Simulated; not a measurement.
Consider the ligand exchange at the Si–C bond: `C[SiH](N)[CH2][AlH2]` + `N#CN` → `C[SiH](N)NC#N` + `[CH3][AlH2]`.

Computed with an electronic-structure code on PBE0-D4/def2-TZVP structures; ΔE is electronic, products minus reactants. CBS: MP2 limit from def2 TZ/QZ plus the TZ coupled-cluster correction, frozen cores. This one scheme is used for every species. DFT in def2-TZVPP. B3LYP here is the variant with VWN-RPA as its local correlation; programs differ in this. Each species was taken in one conformer, which may not be the lowest.

Is it downhill or uphill in electronic energy at CCSD(T)/CBS, and by how much? (Best estimate.)

The program gave: Downhill: ΔE = -66.3 kJ/mol.

What do these levels give: PBE-D4, r2SCAN-D4, B3LYP-D4, ωB97X-V, ωB97M-V, PBE, r2SCAN, PBE0, B3LYP, CCSD(T)/def2-TZVPP, HF/def2-QZVPP, CCSD/CBS(def2)? (Best estimate.)

The program gave: PBE-D4 -59.2, r2SCAN-D4 -66.0, B3LYP-D4 -69.1, ωB97X-V -66.5, ωB97M-V -65.6, PBE -61.8, r2SCAN -66.7, PBE0 -63.6, B3LYP -73.3, CCSD(T)/def2-TZVPP -66.0, HF/def2-QZVPP -80.6, CCSD/CBS(def2) -68.2 kJ/mol.

Largest T1 diagnostic among the species: 0.014.

The D4 term adds +4.2 kJ/mol with B3LYP and +2.4 kJ/mol with PBE0; it sums over pairs of atoms, weighted by their polarisabilities, and B3LYP, whose exchange is more repulsive, gets the larger term. In def2-TZVPP, CCSD(T) changes the Hartree–Fock value by +13.7 kJ/mol (the triples alone add +1.9 kJ/mol) and MP2 changes it by +11.7 kJ/mol.

Wall times of runs on species here (5 to 15 atoms): PBE-D4/def2-TZVPP single point (4 runs), 0.85 to 3.6 s each; B97M-V/def2-TZVPP single point (3 runs), 2.4 to 13 s each; PBE0-D4/def2-TZVP relaxation (4 runs), 4.3 to 83 s each; CCSD(T)/def2-TZVPP single point (4 runs), 2.7 s to 19 min each. They ran on 2 to 4 threads of various Arm Neoverse and Intel Xeon processors (where recorded). Some hosts were shared, so the times are rough. The program was a development build.
